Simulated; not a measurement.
Valence configurations of Pa II (all share [Rn]). All-electron calculation, Dirac Kohn-Sham, PBE, spin-unpolarised, spherical densities, point nucleus; open shells are shared between the two j in proportion to 2j + 1. Program: a radial shooting solver on a logarithmic mesh with Libxc functionals. Energies are relative to 5f2 7s2; eigenvalues in eV.

valence,E (eV),e(5f5/2),e(5f7/2),e(6d3/2),e(6d5/2),e(7p1/2)
5f2 7s2,0.000,-9.782,-9.062,-,-,-
5f2 7s1.5 7p0.5,1.985,-10.402,-9.679,-,-,-6.768
5f2 6d1 7s1,1.214,-8.540,-7.832,-8.142,-7.591,-
5f1 6d1 7s2,1.742,-12.911,-12.112,-10.079,-9.398,-
5f1.5 6d0.5 7s2,0.617,-11.306,-10.546,-9.523,-8.889,-
5f2 7s1 7p1,3.992,-11.009,-10.282,-,-,-7.088
5f1 7s2 7p1,5.762,-15.608,-14.791,-,-,-7.881
5f1 6d1 7s1 7p1,6.027,-14.144,-13.339,-11.040,-10.328,-7.414
5f3 7s1,1.711,-6.040,-5.414,-,-,-
5f1.5 6d1.5 7s1,1.607,-9.983,-9.235,-8.652,-8.057,-

NIST lists [Rn] 5f2 7s2 as the ground configuration; this level of theory agrees among the configurations tried. The energies are those of spherical spin-averaged densities, not of single terms.

Cost: 10 timed runs behind this needed 0.29 to 0.34 s of wall time each (median 0.32 s), on one thread (processor not recorded).
